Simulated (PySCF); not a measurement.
Ranking problems on computed properties.

Species are written as SMILES; each is one conformer at its optimised geometry, gas phase, non-relativistic unless stated. Electronic properties by PySCF.

The conformers computed, where there is a choice (atom-mapped SMILES and torsion angles):
- `[CH3:1][C@H:2]([F:3])[C:4](=[O:5])[F:6]`: C1–C2–C4–O5 110°
- `[CH3:1][Si@@:2]([F:3])([SiH3:4])[NH:5][SiH3:6]`: C1–Si2–N5–Si6 -87°
- `[NH2:1][SiH2:2][SiH2:3][C@@H:4]([F:5])[SiH3:6]`: N1–Si2–Si3–C4 176°, Si2–Si3–C4–F5 47°, H–N1–Si2–Si3 -49°, H–N1–Si2–Si3 173°
- `[CH2:1]=[CH:2]/[C:3](=[N:4]\[CH3:5])[CH:6]([F:7])[F:8]`: C1–C2–C3–N4 180°, C2–C3–C6–F7 59°
- `[NH2:1][P:2]1[CH2:3][CH2:4]1`: H–N1–P2–C3 -145°, H–N1–P2–C3 96°
- `[CH3:1][NH:2][Si:3]([F:4])([SiH3:5])[SiH3:6]`: C1–N2–Si3–F4 -56°

Task: Rank by dipole moment, highest first (wB97X-D/def2-SVPD at GFN2-xTB geometries).
A. `N[SiH2][SiH2][C@@H](F)[SiH3]`
B. `C[C@H](F)C(=O)F`
C. `C=C/C(=N\C)C(F)F`
D. `NP1CC1`
E. `C[Si@@](F)([SiH3])N[SiH3]`

Result: B (3.22 D), C (2.59 D), A (2.28 D), E (1.30 D), D (0.74 D).

Task: By how much do the two ends of that ranking differ?

Result: By 2.48 D, between `C[C@H](F)C(=O)F` and `NP1CC1`.

Task: Rank by HOMO energy, lowest first (wB97X-D/def2-SVPD at GFN2-xTB geometries).
A. `FC([C@H](C)F)=O`
B. `C1P(C1)N`
C. `F[Si@@]([SiH3])(C)N[SiH3]`
D. `[SiH3]C1=CSN=N1`
E. `N[SiH2][SiH2][C@@H](F)[SiH3]`
F. `CN[Si](F)([SiH3])[SiH3]`

Result: A (-11.35 eV), D (-9.41 eV), E (-9.30 eV), C (-9.16 eV), F (-8.74 eV), B (-8.28 eV).

Task: Give the two extremes of that set in hartree.

Result: `C[C@H](F)C(=O)F`: -0.417 Eh; `NP1CC1`: -0.304 Eh.

Task: Rank by electronic spatial extent ⟨r²⟩ about the centre of nuclear charge, highest first (wB97X-D/def2-SVPD at GFN2-xTB geometries).
A. `[SiH3]c1csnn1`
B. `C[Si@@](F)([SiH3])N[SiH3]`
C. `C=C/C(=N\C)C(F)F`
D. `NP1CC1`
E. `C[C@H](F)C(=O)F`

Result: B (1341 bohr²), C (1006 bohr²), A (900 bohr²), E (538 bohr²), D (341 bohr²).

Task: Give the two extremes of that set in Å².

Result: `NP1CC1`: 96 Å²; `C[Si@@](F)([SiH3])N[SiH3]`: 376 Å².

Task: Rank by static isotropic polarisability, highest first (wB97X-D/def2-SVPD at GFN2-xTB geometries).
A. `s1nnc(c1)[SiH3]`
B. `CN[Si](F)([SiH3])[SiH3]`
C. `C[Si@@](F)([SiH3])N[SiH3]`
D. `C=C/C(=N\C)C(F)F`

Result: B (106.7 au), C (99.1 au), A (79.6 au), D (72.7 au).

Task: Rank by HOMO–LUMO gap, lowest first (wB97X-D/def2-SVPD at GFN2-xTB geometries).
A. `C[C@H](F)C(=O)F`
B. `N([Si]([SiH3])([SiH3])F)C`
C. `NP1CC1`
D. `N[SiH2][SiH2][C@@H](F)[SiH3]`

Result: B (9.40 eV), D (10.45 eV), C (10.62 eV), A (12.26 eV).

Task: Rank by lowest singlet excitation, lowest first (TDDFT wB97X-D/def2-SVPD at GFN2-xTB geometries).
A. `NP1CC1`
B. `C=C/C(=N\C)C(F)F`
C. `CN[Si](F)([SiH3])[SiH3]`
D. `[SiH3]c1csnn1`
E. `N[SiH2][SiH2][C@@H](F)[SiH3]`

Result: D (4.10 eV), B (4.22 eV), C (5.02 eV), E (5.88 eV), A (5.99 eV).

Note: wB97X-D ran without an empirical dispersion term, which enters the total energy and its gradient alone.

Timing: 7 timed runs behind this (TDDFT wB97X-D/def2-SVPD; inputs of 10 to 16 atoms) needed 16 to 79 s of wall time each (median 46 s), on one thread of Arm Neoverse N1 or Arm Neoverse V2 (where recorded). Some hosts were shared with other jobs, which can slow a run.
